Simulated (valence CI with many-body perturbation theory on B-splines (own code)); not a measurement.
**E1 line list for Fl81+**

Calculated by valence CI with perturbative core correlation (CI+MBPT): five valence electrons over a frozen Dirac-Fock core [Ar] 3d10, radial functions for each j: 11 s, 11 p, 10 d, 8 f, 5 g, 2 h, with the one-electron correlation potential Σ1, the two-electron term Σ2, the three-electron term Σ3, Breit, model QED; selected CI, second order for the rest, scaled by the run's own slope (own B-spline code, finite nucleus).

The last digits are not significant, and no measured levels were compared; by estimate large intervals hold to a few tenths of a per cent, small ones and those within an open d or f shell to about a per cent. Among the levels kept, up to 2300 cm⁻¹ of a level comes from second order outside the variational space, and about a tenth of that is noise between levels of different J, which matters for small intervals. The start configuration was taken from a lighter ion of the sequence.

Lines 1 to 50 of 600 in falling wavelength, among levels below 186.20 Ry, chosen from the strongest by gf and those to the six lowest levels. Wavelengths and rates use the calculated energies. Electric multipoles are in the length gauge, E1 and E2 with the static RPA response of the core. Weak lines are less certain than strong ones. Lines between different terms over intervals too small for the method are left out, as are lines whose strength nearly cancels. Where a level lies close to another of its J and parity, the split of strength between their lines is uncertain. The highest levels of a list are the least certain.

Levels are named by their leading jj configuration (3d3/2^4 stands for four electrons in 3d with j = 3/2), which in mixed levels can hold well under half, so a name can repeat and another be missing. Letters in brackets count levels of one name in rising energy.

```csv
λ vac (nm),Upper,Lower,A (s⁻¹),log gf,Branch %
11.56,(4s^2 4p1/2^2 5p1/2) J=1/2,(4s^2 4p1/2^2 5s) J=1/2,4.76e+10,-0.72,0.1
6.849,(4s 4p1/2^2 4d3/2^2) J=5/2,(4s^2 4p1/2 4d3/2^2) J=3/2,2.78e+10,-0.93,8.0
6.765,(4s 4p1/2^2 4d3/2 4f7/2) J=9/2 [a],(4s^2 4p1/2 4d3/2 4f7/2) J=7/2 [b],1.72e+10,-0.93,2.0
6.698,(4s 4p1/2^2 4d3/2 4f5/2) J=9/2,(4s^2 4p1/2 4d3/2 4f5/2) J=7/2 [b],3.18e+10,-0.67,12.2
6.507,(4s 4p1/2^2 4p3/2 4d3/2) J=7/2,(4s^2 4p1/2 4p3/2 4d3/2) J=5/2 [b],2.95e+10,-0.82,10.7
6.473,(4s 4p1/2^2 4d3/2 4f5/2) J=7/2 [b],(4s^2 4p1/2 4d3/2 4f5/2) J=5/2 [b],3.74e+10,-0.73,1.2
6.470,(4s 4p1/2^2 4d3/2 4f7/2) J=11/2,(4s^2 4p1/2 4d3/2 4f7/2) J=9/2 [b],4.54e+10,-0.47,5.6
6.450,(4s 4p1/2^2 4d3/2 4f7/2) J=5/2 [b],(4s^2 4p1/2 4d3/2 4f7/2) J=5/2 [b],2.19e+10,-1.09,2.1
6.396,(4s 4p1/2^2 4d3/2 4d5/2) J=9/2,(4s^2 4p1/2 4p3/2 4f5/2) J=7/2 [b],3.21e+10,-0.71,6.8
6.390,(4s 4p1/2^2 4d3/2 4f7/2) J=7/2 [b],(4s^2 4p1/2 4d3/2 4f7/2) J=7/2 [b],2.39e+10,-0.93,2.5
6.364,(4s 4p1/2^2 4p3/2 4f5/2) J=7/2 [a],(4s^2 4p1/2 4d3/2 4d5/2) J=5/2 [b],1.53e+10,-1.13,0.4
6.361,(4s 4p1/2^2 4d3/2 4f7/2) J=9/2 [b],(4s^2 4p1/2 4d3/2 4f7/2) J=9/2 [b],1.71e+10,-0.98,1.9
6.277,(4s 4p1/2^2 4d3/2 4f7/2) J=3/2,(4s^2 4p1/2 4d3/2 4f7/2) J=5/2 [b],4.46e+10,-0.98,4.1
6.238,(4s 4p1/2^2 4d3/2 4f5/2) J=3/2 [b],(4s^2 4p1/2 4d3/2 4f5/2) J=3/2 [b],3.49e+10,-1.09,1.5
6.195,(4s 4p1/2^2 4p3/2 4f5/2) J=9/2,(4s^2 4p1/2 4d3/2 4d5/2) J=7/2 [b],4.26e+10,-0.61,1.0
6.113,(4s 4p1/2^2 4d3/2^2) J=1/2,(4s^2 4p1/2 4d3/2^2) J=1/2,8.22e+10,-1.04,23.6
6.067,(4s 4p1/2^2 4p3/2 4d5/2) J=9/2,(4s^2 4p1/2 4p3/2 4d5/2) J=9/2,3.16e+10,-0.76,35.9
6.066,(4s 4p1/2^2 4d3/2 4d5/2) J=7/2 [b],(4s^2 4p1/2 4p3/2 4f5/2) J=7/2 [b],1.91e+10,-1.07,0.4
6.061,(4s 4p1/2^2 4p3/2 4d5/2) J=7/2 [a],(4s^2 4p1/2 4p3/2 4d5/2) J=7/2 [b],1.88e+10,-1.08,0.4
6.002,(4s 4p1/2^2 4p3/2 4f7/2) J=11/2,(4s^2 4p1/2 4p3/2 4f7/2) J=11/2,3.54e+10,-0.64,3.8
5.959,(4s 4p1/2^2 4d3/2 4f5/2) J=5/2 [a],(4s^2 4p1/2 4d3/2 4f5/2) J=3/2 [a],3.88e+10,-0.91,2.5
5.949,(4s 4p1/2^2 4d5/2^2) J=9/2,(4s^2 4p1/2 4d5/2^2) J=9/2,3.70e+10,-0.71,0.7
5.949,(4s 4p1/2^2 4p3/2 4d5/2) J=7/2 [a],(4s^2 4p1/2 4p3/2 4d5/2) J=5/2 [b],2.60e+10,-0.96,0.6
5.919,(4s 4p1/2^2 4p3/2^2) J=5/2,(4s^2 4p1/2 4p3/2^2) J=5/2,3.60e+10,-0.95,0.5
5.899,(4s 4p1/2^2 4p3/2 4f7/2) J=9/2 [a],(4s^2 4p1/2 4p3/2 4f7/2) J=9/2 [b],2.91e+10,-0.82,2.3
5.856,(4s 4p1/2^2 4p3/2 4f7/2) J=9/2 [a],(4s^2 4p1/2 4p3/2 4f7/2) J=7/2 [b],2.78e+10,-0.85,2.2
5.853,(4s 4p1/2^2 4d5/2^2) J=9/2,(4s^2 4p1/2 4d5/2^2) J=7/2,5.91e+10,-0.52,1.2
5.809,(4s 4p1/2^2 4d3/2^2) J=3/2,(4s^2 4p1/2 4d3/2^2) J=5/2,7.31e+10,-0.83,25.6
5.802,(4s 4p1/2^2 4d3/2 4f7/2) J=7/2 [a],(4s^2 4p1/2 4d3/2 4f7/2) J=5/2 [a],2.65e+10,-0.97,2.9
5.800,(4s 4p1/2^2 4d5/2^2) J=5/2,(4s^2 4p1/2 4d5/2^2) J=5/2,4.62e+10,-0.85,0.6
5.795,(4s 4p1/2^2 4p3/2 4f7/2) J=11/2,(4s^2 4p1/2 4p3/2 4f7/2) J=9/2 [a],6.78e+10,-0.39,7.3
5.789,(4s 4p1/2^2 4d3/2 4d5/2) J=7/2 [a],(4s^2 4p1/2 4d3/2 4d5/2) J=5/2 [a],2.36e+10,-1.02,1.8
5.788,(4s 4p1/2^2 4p3/2 4d3/2) J=5/2 [b],(4s^2 4p1/2 4p3/2 4d3/2) J=5/2 [b],2.66e+10,-1.10,0.1
5.786,(4s 4p1/2^2 4d3/2 4f5/2) J=3/2 [b],(4s^2 4p1/2 4d3/2 4f5/2) J=1/2,5.33e+10,-0.97,2.3
5.783,(4s 4p1/2^2 4d3/2 4f5/2) J=3/2 [a],(4s^2 4p1/2 4d3/2 4f5/2) J=5/2 [a],7.81e+10,-0.80,5.2
5.777,(4s 4p1/2^2 4p3/2 4d5/2) J=9/2,(4s^2 4p1/2 4p3/2 4d5/2) J=7/2 [a],5.59e+10,-0.55,63.4
5.760,(4s 4p1/2^2 4p3/2 4f5/2) J=9/2,(4s^2 4p1/2 4p3/2 4f5/2) J=9/2,4.27e+10,-0.67,1.0
5.754,(4s 4p1/2^2 4d3/2 4f7/2) J=5/2 [a],(4s^2 4p1/2 4d3/2 4f7/2) J=3/2,4.34e+10,-0.89,4.6
5.753,(4s 4p1/2^2 4p3/2 4f7/2) J=7/2 [a],(4s^2 4p1/2 4p3/2 4f7/2) J=5/2 [a],5.21e+10,-0.68,2.5
5.751,(4s 4p1/2^2 4p3/2 4d5/2) J=5/2 [a],(4s^2 4p1/2 4p3/2 4d5/2) J=5/2 [a],4.42e+10,-0.88,0.7
5.745,(4s 4p1/2^2 4d5/2^2) J=5/2,(4s^2 4p1/2 4d5/2^2) J=3/2,5.33e+10,-0.80,0.7
5.720,(4s 4p1/2^2 4p3/2 4f7/2) J=7/2 [a],(4s^2 4p1/2 4p3/2 4f7/2) J=7/2 [a],3.04e+10,-0.92,1.5
5.712,(4s 4p1/2^2 4p3/2 4f7/2) J=9/2 [a],(4s^2 4p1/2 4p3/2 4f7/2) J=7/2 [a],3.62e+10,-0.75,2.8
5.707,(4s 4p1/2^2 4d3/2 4d5/2) J=5/2 [a],(4s^2 4p1/2 4d3/2 4d5/2) J=5/2 [a],3.72e+10,-0.96,1.9
5.705,(4s 4p1/2 4p3/2^3) J=5/2,(4s^2 4p3/2^3) J=3/2,5.76e+10,-0.77,0.2
5.701,(4s 4p1/2^2 4p3/2 4f5/2) J=5/2 [a],(4s^2 4p1/2 4p3/2 4f5/2) J=5/2 [a],2.98e+10,-1.06,0.9
5.700,(4s 4p1/2^2 4d3/2 4d5/2) J=7/2 [a],(4s^2 4p1/2 4d3/2 4d5/2) J=7/2 [a],4.33e+10,-0.77,3.3
5.700,(4s 4p1/2^2 4p3/2 4f5/2) J=7/2 [a],(4s^2 4p1/2 4p3/2 4f5/2) J=5/2 [a],2.54e+10,-1.00,0.6
5.698,(4s 4p1/2^2 4p3/2 4f5/2) J=5/2 [a],(4s^2 4p1/2 4p3/2 4f5/2) J=7/2 [a],3.93e+10,-0.94,1.2
5.697,(4s 4p1/2^2 4p3/2 4f5/2) J=7/2 [a],(4s^2 4p1/2 4p3/2 4f5/2) J=7/2 [a],4.25e+10,-0.78,1.0
```

The run behind this took 4.3 min of wall time on one thread of Arm Neoverse V1. The host was shared with other jobs.
